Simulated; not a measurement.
Results of a calculation; reference values are marked as such.
Species: Zr3+. Configuration: [Kr] 4d1 (the NIST ground configuration). Code: a radial shooting solver on a logarithmic mesh with Libxc functionals. Model: scalar-relativistic Kohn-Sham, exchange-only LDA, spin-unpolarised, spherical densities, finite nucleus; Fermi nuclear charge, rms radius 4.2694 fm.

Unscreened Slater integrals over Kohn-Sham orbitals (eV). Empty in this configuration: 5s.

F0(4d,4d): 13.255
F2(4d,4d): 6.7177
F4(4d,4d): 4.3964
F0(4d,4p): 15.139
F2(4d,4p): 7.3219
G1(4d,4p): 8.9999
G3(4d,4p): 5.4788
F0(4d,4s): 15.656
G2(4d,4s): 6.2962
F0(4d,3d): 17.908
F2(4d,3d): 3.0097
F4(4d,3d): 1.2690
G0(4d,3d): 0.98523
G2(4d,3d): 1.0831
G4(4d,3d): 0.80817
F0(4d,5s): 9.7223
G2(4d,5s): 2.2784
F0(4p,4p): 18.224
F2(4p,4p): 9.5879
F0(4p,4s): 19.187
G1(4p,4s): 12.974
F0(4p,3d): 23.636
F2(4p,3d): 5.3716
G1(4p,3d): 1.7471
G3(4p,3d): 1.6721
F0(4p,5s): 10.303
G1(4p,5s): 0.91646
F0(4s,4s): 20.345
F0(4s,3d): 25.934
G2(4s,3d): 2.1655
F0(4s,5s): 10.458
G0(4s,5s): 0.59230
F0(3d,3d): 54.825
F2(3d,3d): 26.807
F4(3d,3d): 16.986
F0(3d,5s): 11.322
G2(3d,5s): 0.33215
F0(5s,5s): 8.3553

Derived for the open shells (J is the average intra-shell exchange parameter used in DFT+U). 4d: Racah B = F2/49 - 5 F4/441 = 0.08725 eV, C = 35 F4/441 = 0.3489 eV, C/B = 4.00, F4/F2 = 0.654, J = (F2 + F4)/14 = 0.7939 eV.

Run time: the calculation behind this needed 0.13 s on one thread of Arm Neoverse N1. The host was shared, so the time is rough.
